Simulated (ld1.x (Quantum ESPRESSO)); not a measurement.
**Cutoff test, niobium, TM semilocal**

- Element: niobium (Nb)
- Generator: ld1.x (Quantum ESPRESSO) 7.5
- Type: norm-conserving Troullier–Martins (semilocal form)
- Functional: PBEsol
- Relativity: scalar-relativistic
- Frozen core: [Ar] 3d10 4s2
- Valence charge: 11
- Reference configuration: 4p6 4d4 5s1 5p0
- Partial waves: 5s (bound): rc 2.85 bohr; 4d (bound): rc 2.75 bohr; 4p (bound): rc 2.00 bohr
- Local potential: the p channel
- Core correction: none

The pseudo-atom Hamiltonian at the reference potential is diagonalised in spherical Bessel functions j_l(qr) that vanish at 20 bohr, with q² up to the cutoff. All-electron valence levels (Ry): 5s -0.2950, 4d -0.2246, 4p -2.5351, 5p -0.0798.

Q: How do the lowest levels (Ry) of each channel move with the cutoff, and are there ghosts?

A:

```csv
cutoff (Ry),s #1,d #1,d #2,p #1,p #2,Σ f·Δε (mRy)
8,-0.2933,-0.0206,0.0673,-2.0940,-0.0542,3464.3
12,-0.2947,-0.1266,0.0572,-2.4155,-0.0723,1109.8
21,-0.2949,-0.2195,0.0541,-2.5326,-0.0831,35.4
30,-0.2950,-0.2245,0.0540,-2.5346,-0.0837,3.6
45,-0.2950,-0.2246,0.0540,-2.5351,-0.0838,0.3
55,-0.2950,-0.2246,0.0540,-2.5351,-0.0838,0.0
400,-0.2950,-0.2246,0.0540,-2.5351,-0.0838,0.0
```

Result: no extra level below or beside the all-electron valence levels (s, d, p tested); the semilocal form is local in each channel, so this says nothing of the separable form that plane-wave codes build from it; 10 mRy is reached at 25 Ry and 1 mRy at 45 Ry.

Cost: the run behind this took 2.7 s (wall time) on one thread (processor not recorded).
